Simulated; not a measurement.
The numbers below are computed, except where a source is named.
All-electron atom: the hafnium ion Hf2.25+ in [Xe] 4f14 5d(up 1.25, down 0.5) (fractional occupations, a model configuration). Level of theory: scalar-relativistic Kohn-Sham, PBE, spin-polarised, spherical densities, finite nucleus; Fermi nuclear charge, rms radius 5.347 fm (a radial shooting solver on a logarithmic mesh with Libxc functionals).

Normalised radial functions P(r) = r R(r), r in bohr:

r,5p up,5p down,5d down
0.001684,0.0035,0.0035,0.0000
0.002246,0.0057,0.0057,0.0000
0.00302,0.0094,0.0094,0.0001
0.00406,0.0152,0.0153,0.0002
0.005415,0.0243,0.0245,0.0004
0.007281,0.0389,0.0390,0.0008
0.009711,0.0601,0.0604,0.0018
0.01306,0.0914,0.0918,0.0039
0.01755,0.1331,0.1336,0.0082
0.02341,0.1803,0.1810,0.0165
0.03148,0.2240,0.2249,0.0324
0.04198,0.2385,0.2395,0.0591
0.05644,0.1899,0.1907,0.1010
0.07589,0.0492,0.0494,0.1540
0.1012,-0.1551,-0.1557,0.1982
0.1361,-0.3239,-0.3252,0.1975
0.1815,-0.2848,-0.2860,0.1099
0.244,0.0334,0.0336,-0.0724
0.3281,0.4189,0.4207,-0.2611
0.4376,0.4717,0.4735,-0.3078
0.5883,0.0294,0.0290,-0.1297
0.7846,-0.5945,-0.5974,0.1990
1.055,-0.9767,-0.9796,0.5349
1.418,-0.9058,-0.9053,0.7247
1.892,-0.5686,-0.5655,0.7182
2.543,-0.2358,-0.2339,0.5575
3.392,-0.0633,-0.0629,0.3374
4.561,-0.0090,-0.0089,0.1425
6.132,-0.0006,-0.0006,0.0373

5p up: eigenvalue -53.651 eV, 3 radial nodes at r = 0.0818, 0.238, 0.596 bohr, <r> = 1.34 bohr, 90 % of the charge inside 1.96 bohr. 5p down: eigenvalue -53.220 eV, 3 radial nodes at r = 0.0818, 0.238, 0.596 bohr, <r> = 1.33 bohr, 90 % of the charge inside 1.95 bohr. 5d down: eigenvalue -18.873 eV, 2 radial nodes at r = 0.220, 0.665 bohr, <r> = 2.07 bohr, 90 % of the charge inside 3.21 bohr.

The run behind this needed 0.39 s (wall time) on one thread (processor not recorded).
